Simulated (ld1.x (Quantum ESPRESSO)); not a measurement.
**Building the TM potential for Rb (PBEsol, scalar-relativistic).**

Input for ld1.x (Quantum ESPRESSO) 7.5:

```
&input
   title='Rb', zed=37., rel=1, dft='PBESOL', iswitch=3,
   config='[Kr] 4d-2 4f-2 5s0.75 5p0.25',
   nld=4, rlderiv=3.95, eminld=-2.0, emaxld=5.0, deld=0.02
 /
 &inputp
   pseudotype=2, tm=.true., lloc=2,
   nlcc=.false.,
   file_pseudopw='Rb.UPF', file_wfcaegen='ae.wfc', file_wfcncgen='nc.wfc', file_beta='beta', file_chi='chi'
 /
4
5S  1  0   0.75   0.00  3.60  3.60  0.0
5P  2  1   0.25   0.00  3.65  3.65  0.0
4F  4  3  -2.00  -0.15  3.15  3.15  0.0
4D  3  2  -2.00   0.05  2.80  2.80  0.0
 &test
   configts(1)='5s0.75 5p0.25'
 /
```

Command:

```bash
ld1.x < Rb.in > Rb.out
```

The program printed (shortened: banner, matrices, multipoles, cross overlaps and the repeated all-electron block are left out):

```
Program LD1 v.7.5
     --------------------------- All-electron run ----------------------------

     Rb
     scalar relativistic calculation

     atomic number is 37.00
     dft =PBESOL   lsd =0 sic =0 latt =0  beta=0.20 tr2=1.0E-14
     Exchange-correlation= PBESOL
                           (   1   4  10   8   0   0   0)
     mesh =1219 r(mesh) = 100.89517 a.u. xmin = -7.00 dx = 0.01250
     1 Ry =  13.60569312 eV, c = 137.03599908

     n l     nl                  e(Ry)          e(Ha)          e(eV)
     1 0     1S 1( 2.00)     -1104.2040      -552.1020    -15023.4601
     2 0     2S 1( 2.00)      -147.5332       -73.7666     -2007.2908
     2 1     2P 1( 6.00)      -130.8212       -65.4106     -1779.9125
     3 0     3S 1( 2.00)       -21.8978       -10.9489      -297.9346
     3 1     3P 1( 6.00)       -16.5396        -8.2698      -225.0334
     4 0     4S 1( 2.00)        -2.3728        -1.1864       -32.2841
     4 1     4P 1( 6.00)        -1.2017        -0.6008       -16.3497
     3 2     3D 1(10.00)        -7.6710        -3.8355      -104.3698
     5 0     5S 1( 0.75)        -0.1762        -0.0881        -2.3976
     5 1     5P 1( 0.25)        -0.0671        -0.0335        -0.9124

     final scf error:  8.2E-15 reached in  35 iterations

     Etot =   -5958.661528 Ry,   -2979.330764 Ha,  -81071.720177 eV

     Ekin =    6102.116851 Ry,    3051.058425 Ha,   83023.529272 eV
     Encl =  -14363.418431 Ry,   -7181.709215 Ha, -195424.263364 eV
     Eh   =    2500.187223 Ry,    1250.093612 Ha,   34016.780111 eV
     Exc  =    -197.547172 Ry,     -98.773586 Ha,   -2687.766195 eV

     normalization and overlap integrals

     s(1S/1S) =  1.000000  <r> =   0.0403  <r2> =    0.0022  r(max) =   0.0264
     s(2S/2S) =  1.000000  <r> =   0.1779  <r2> =    0.0373  r(max) =   0.1498
     s(2P/2P) =  1.000000  <r> =   0.1552  <r2> =    0.0294  r(max) =   0.1196
     s(3S/3S) =  1.000000  <r> =   0.5110  <r2> =    0.2999  r(max) =   0.4500
     s(3P/3P) =  1.000000  <r> =   0.5191  <r2> =    0.3150  r(max) =   0.4444
     s(4S/4S) =  1.000000  <r> =   1.4548  <r2> =    2.4151  r(max) =   1.2543
     s(4P/4P) =  1.000000  <r> =   1.7236  <r2> =    3.4510  r(max) =   1.4213
     s(3D/3D) =  1.000000  <r> =   0.5255  <r2> =    0.3385  r(max) =   0.3922
     s(5S/5S) =  1.000000  <r> =   5.2485  <r2> =   31.6743  r(max) =   4.3780
     s(5P/5P) =  1.000000  <r> =   7.5021  <r2> =   64.9226  r(max) =   6.2126

     ------------------------ End of All-electron run ------------------------

     --------------------- Generating NC pseudopotential ---------------------

      Generating local pot.: lloc=2, matching radius rcloc =   2.8000

      Wfc   5S  rcut= 3.629  Using Troullier-Martins method

      Wfc   5P  rcut= 3.629  Using Troullier-Martins method

      Wfc   4F  rcut= 3.124  Using Troullier-Martins method

     ------------------- End of pseudopotential generation -------------------

     Computing logarithmic derivative in   3.93673
     Message from routine run_pseudo:
     Warning: convergence not achieved
     Computing logarithmic derivative in   3.93673
     Computing the partial wave expansion
     R is outside the sphere for l=    0 j= 0.00
     R is outside the sphere for l=    1 j= 0.00
       no projector for channel:   2
     R is outside the sphere for l=    3 j= 0.00

     ---------------------- Testing the pseudopotential ----------------------

     Rb
     scalar relativistic calculation

     atomic number is 37.00   valence charge is  1.00
     dft =PBESOL   lsd =0 sic =0 latt =0  beta=0.20 tr2=1.0E-14
     mesh =1219 r(mesh) = 100.89517 xmin = -7.00 dx = 0.01250

     n l     nl             e AE (Ry)        e PS (Ry)    De AE-PS (Ry)
     1 0     5S   1( 0.75)       -0.17622       -0.17622        0.00000
     2 1     5P   1( 0.25)       -0.06706       -0.06706       -0.00000

     eps = 1.3E-11  iter =201

     Etot =   -5958.661528 Ry,   -2979.330764 Ha,  -81071.720177 eV
     Etotps =    -0.261208 Ry,      -0.130604 Ha,      -3.553918 eV

     Ekin =       0.097542 Ry,       0.048771 Ha,       1.327131 eV
     Encl =      -0.472418 Ry,      -0.236209 Ha,      -6.427581 eV
     Ehrt =       0.156109 Ry,       0.078055 Ha,       2.123972 eV
     Ecxc =      -0.146864 Ry,      -0.073432 Ha,      -1.998189 eV
     Epseu=       0.104423 Ry,       0.052212 Ha,       1.420748 eV

     ---------------------- End of pseudopotential test ----------------------
```

Note: ghost states, extra bound levels that the all-electron valence spectrum of the same l lacks: s at -23.1 eV, p at -2.41 eV. A true bound ghost makes a file unfit for plane-wave use.

Generation and configuration tests took about 1.7 s on one core of a shared server CPU.

Transferability test of the new file with ld1.x, input:

```
&input
   title='Rb', zed=37., rel=1, dft='PBESOL', iswitch=2,
   config='[Kr] 4d-2 4f-2 5s0.75 5p0.25'
 /
 &test
   file_pseudo='Rb.UPF', nconf=4,
   configts(1)='5s0.75 5p0.25',
   configts(2)='5s1 5p0',
   configts(3)='5s0.5 5p0',
   configts(4)='5s0 5p1'
 /
```

```bash
ld1.x < Rb.test.in > Rb.test.out
```

Pseudopotential blocks of its output, shortened (energy terms left out; the distinct warnings before each block abridged to one line each):

```
     Warning: convergence not achieved
     ---------------------- Testing the pseudopotential ----------------------

     n l     nl             e AE (Ry)        e PS (Ry)    De AE-PS (Ry)
     1 0     5S   1( 0.75)       -0.17622       -0.17622        0.00000
     2 1     5P   1( 0.25)       -0.06706       -0.06706       -0.00000

     eps = 7.6E-12  iter =201

     Etot =   -5958.661528 Ry,   -2979.330764 Ha,  -81071.720177 eV
     Etotps =    -0.261208 Ry,      -0.130604 Ha,      -3.553918 eV

     ---------------------- End of pseudopotential test ----------------------

          Warning: convergence not achieved
     ---------------------- Testing the pseudopotential ----------------------

     n l     nl             e AE (Ry)        e PS (Ry)    De AE-PS (Ry)
     1 0     5S   1( 1.00)       -0.16333       -0.16421        0.00088
     2 1     5P   1( 0.00)       -0.05418       -0.05327       -0.00091

     eps = 2.4E-11  iter =201

     Etot =   -5958.688803 Ry,   -2979.344401 Ha,  -81072.091264 eV
     Etotps =    -0.288692 Ry,      -0.144346 Ha,      -3.927849 eV
     dEtot_ae =      -0.027274 Ry
     dEtot_ps =      -0.027483 Ry,   Delta E=       0.000209 Ry

     ---------------------- End of pseudopotential test ----------------------

          Warning: convergence not achieved
     ---------------------- Testing the pseudopotential ----------------------

     n l     nl             e AE (Ry)        e PS (Ry)    De AE-PS (Ry)
     1 0     5S   1( 0.50)       -0.29712       -0.29614       -0.00098
     2 1     5P   1( 0.00)       -0.16081       -0.16220        0.00139

     eps = 5.8E-10  iter =201

     Etot =   -5958.574056 Ry,   -2979.287028 Ha,  -81070.530057 eV
     Etotps =    -0.173553 Ry,      -0.086777 Ha,      -2.361311 eV
     dEtot_ae =       0.087472 Ry
     dEtot_ps =       0.087655 Ry,   Delta E=      -0.000183 Ry

     ---------------------- End of pseudopotential test ----------------------

          ---------------------- Testing the pseudopotential ----------------------

     n l     nl             e AE (Ry)        e PS (Ry)    De AE-PS (Ry)
     1 0     5S   1( 0.00)       -0.20920       -0.19646       -0.01274  !
     2 1     5P   1( 1.00)       -0.09748       -0.09627       -0.00121

     eps = 4.5E-15  iter = 23

     Etot =   -5958.579114 Ry,   -2979.289557 Ha,  -81070.598870 eV
     Etotps =    -0.181707 Ry,      -0.090854 Ha,      -2.472250 eV
     dEtot_ae =       0.082415 Ry
     dEtot_ps =       0.079501 Ry,   Delta E=       0.002913 Ry

     ---------------------- End of pseudopotential test ----------------------
```
